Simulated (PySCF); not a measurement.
## A computed series [M(MeCN)]3+

Computed with PySCF 2.14.0, PBE0, def2-SVP on the ligands, density fitting, scalar-relativistic core potentials, no spin-orbit coupling, vacuum. Each member is relaxed from one template within its symmetry. Distances are means of the shortest metal–ligand contacts, charges and spins Mulliken's; removal energies are rigid, with the ligand's formal charge and no counterpoise, so too large; for an anion taken off a cation in vacuum most of it is the attraction of opposite charges, and multiply charged cations can part far more cheaply with an electron moved from ligand to metal. lcecp potentials hold a fixed number of 4f electrons in the core, out of states, spins and gaps. Ligands: MeCN acetonitrile.

| metal | basis on the metal | point group | M–MeCN (Å) | charge on M (e) | removal of one MeCN (eV) | strongest infrared band, degenerate modes summed (cm⁻¹) | unstable modes (below −25 cm⁻¹) |
| --- | --- | --- | --- | --- | --- | --- | --- |
| Y | def2-SVP with ECP28 | C3v | 2.093 | 2.26 | 8.06 | – | 0 |
| Pm | lcecp-1-SVP with ECP50 | C3v | 2.196 | 2.37 | 7.16 | – | 0 |
| Gd | lcecp-1-SVP with ECP53 | C3v | 2.151 | 2.35 | 7.50 | 2186 | 0 |
| Ho | lcecp-1-SVP with ECP56 | C3v | 2.110 | 2.33 | 7.82 | – | 0 |
| Yb | lcecp-1-SVP with ECP59 | C3v | 2.074 | 2.31 | 8.11 | – | 0 |
| Bi | def2-SVP with ECP60 | C3v | 2.097 | 2.23 | 9.39 | – | 0 |

(1) A further member has point group C3v, M–MeCN (Å) 2.254, charge on M (e) 2.42, removal of one MeCN (eV) 6.73, unstable modes (below −25 cm⁻¹) 0. Which metal is it?

One start shape was tried for each, so a minimum needn't be the lowest isomer.

## Answers

(1) Ce, lcecp-1-SVP with ECP47. The answer isn't unique; the calculation gave this one.

Cost: 28 timed runs behind this (inputs of 7 atoms) needed 0.1 to 50 s of wall time each (median 13 s), on 2 threads of various AMD EPYC, Arm Neoverse and Intel Xeon processors. The hosts were shared, so the times are rough.
